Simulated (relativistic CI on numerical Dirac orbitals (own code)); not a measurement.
**Bk⁵⁺: 5f valence photoemission**

Computed with this model: Dirac-Coulomb-Breit CI, KLI orbitals optimised for each configuration, QED by a radiative potential, valence Slater integrals scaled by 0.7, multiplet model of photoemission in the sudden approximation; configurations [Rn] 5f6 → [Rn] 5f5; 300 K; Lorentzian 0.2 eV and Gaussian 0.3 eV FWHM. Energies are those of the free ion, without screening or charge transfer. The energies are binding energies and can lie tens of eV above those of solids. S is read from ⟨S²⟩ = S(S + 1).

free ion: ground-state S = 2.10, centroid 72.21 eV. Peaks (eV, height): 71.8 (100), 73.1 (19).

Strongest unbroadened transitions for free ion:

```csv
Energy (eV),Relative strength
71.79,100.0
72.67,7.4
73.10,17.3
73.82,1.1
74.53,0.1
74.99,4.1
75.72,0.0
76.00,0.1
76.27,1.3
76.65,0.0
76.79,0.0
76.94,0.1
77.19,0.0
77.67,0.0
77.97,0.1
77.98,0.0
78.84,0.1
79.66,0.1
```
